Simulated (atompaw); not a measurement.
Building the PAW (atompaw) potential for berkelium (PBE, scalar-relativistic).

berkelium, PAW, made with atompaw 4.2.0.5 (PBE, scalar-relativistic). Core [Xe] 4f14 5d10 5f8, reference 6s2 6p6 6d1 7s1.5 7p0 (charge +0.5). Waves: 6s (bound): rc 2.45 bohr; 7s (bound): rc 3.00 bohr; 6p (bound): rc 2.10 bohr; 7p (bound, empty): rc 3.00 bohr; 6d (bound): rc 3.00 bohr; 6d channel at 0.55 Ry: rc 2.55 bohr. Local part: ultrasoft scheme with l = 3 at 1 Ry, radius 2.50 bohr. Core correction: smooth core density matched at 1.70 bohr. Augmentation charge: sinc compensation charge, radius 2.70 bohr; PAW radius 3.00 bohr; waves and projectors: custom rrkj vanderbiltortho.

Poles of the logarithmic derivatives, all-electron (AE) and pseudo (PS). s: poles at -4.5, 1.7 (AE) and -4.5, 1.7 (PS) Ry. p: poles at -2.0, 3.5 (AE) and -2.0, 4.3 (PS) Ry. d: poles at 0.5 (AE) and 0.5 (PS) Ry. Test radius 3.01 bohr.

* Cutoffs needed: 18 Ry and 30 Ry (the cutoffs (Ry, on a coarse ladder) from which the occupation-weighted sum of valence levels, in a spherical-Bessel basis at the reference potential, stays within 10 and 1 mRy of its value at 400 Ry)
* Ghost test: no extra level below or beside the all-electron valence levels (s, p, d, f tested) (spherical-Bessel basis up to 400 Ry, 20 bohr box)
* Lowest eigenvalue of the overlap operator: 0.02 (p channel)
* Overlap eigenvalues printed by atompaw (projector basis): 0.00362, 0.0177, 0.356, 13.6, 32.4, 44.1
* Share of each valence orbital outside the PAW sphere: 6s 0 %, 7s 67 %, 6p 2 %, 7p 92 %, 6d 41 %

Run time: the atompaw run behind this took 23 s (wall time) on one thread (processor not recorded).
